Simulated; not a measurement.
Q: Coulomb parameter of the 5f shell of neutral protactinium in the model configuration [Rn] 5f1 6d2 7s2, as a second difference U = [E(n + 0.25) + E(n - 0.25) - 2 E(n)] / (0.25)^2 with all orbitals relaxed. "Bare": the charge of the atom changes with n. "Screened": the 6d shell takes up the change at fixed total charge, which measures U(5f,5f) + U(6d,6d) - 2 U(5f,6d). All-electron calculation, scalar-relativistic Kohn-Sham, SCAN, spin-unpolarised, spherical densities, finite nucleus; meta-GGA in the generalised Kohn-Sham scheme; Fermi nuclear charge, rms radius 5.6995 fm. Program: a radial shooting solver on a logarithmic mesh with Libxc functionals. Estimate both.

A: U(bare) = 9.686 eV, U(screened by 6d) = 2.185 eV, against the Slater integral F0(5f,5f) = 16.772 eV with frozen orbitals. The step up makes a negative ion, whose loosely bound charge lowers the bare value.

Run times: 5 timed runs behind this took 0.15 to 0.16 s of wall time each (median 0.16 s), on one thread (processor not recorded).
